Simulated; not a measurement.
All-electron atom: Np58+ in [Ar] 3d10 4s2 4p5 (the NIST ground configuration). Calculated with a radial shooting solver on a logarithmic mesh with Libxc functionals: Dirac Kohn-Sham, BLYP, spin-unpolarised, spherical densities, finite nucleus; open shells fill j = l - 1/2 first; Fermi nuclear charge, rms radius 5.7436 fm.

Normalised radial functions P(r) = r R(r) (large component), r in bohr:

```
   r/bohr * 3p1/2, o 3d3/2 (the largest magnitude, 2.91, reaches the edge; | marks zero, & curves that meet)
 0.001572                             o *
 0.001983                             o *
 0.002521                             o *
 0.003205                             o  *
 0.004074                             o   *
 0.005138                             o    *
 0.006531                             o     *
 0.008303                             o       *
  0.01047                             |o        *
  0.01331                             |o          *
  0.01692                             | o            *
  0.02151                             |  o            *
  0.02713                             |    o          *
  0.03449                             |       o     *
  0.04384                             |        *  o
  0.05529                             *               o
  0.07029                  *          |                    o
  0.08936        *                    |                        o
   0.1136  *                          |                         o
   0.1433   *                         |                       o
   0.1821          *                  |                 o
   0.2315                  *          |         o
    0.292                         *   |    o
   0.3712                            *|o
   0.4718                             &
   0.5998                             &
   0.7564                             &
   0.9616                             &
```

3p1/2: eigenvalue -8499.9 eV, 1 radial node at r = 0.0559 bohr, <r> = 0.134 bohr, 90 % of the charge inside 0.202 bohr. 3d3/2: eigenvalue -7009.1 eV, 0 radial nodes, <r> = 0.130 bohr, 90 % of the charge inside 0.201 bohr.

Run time: the run behind this needed 0.1 s of wall time on one thread (processor not recorded).
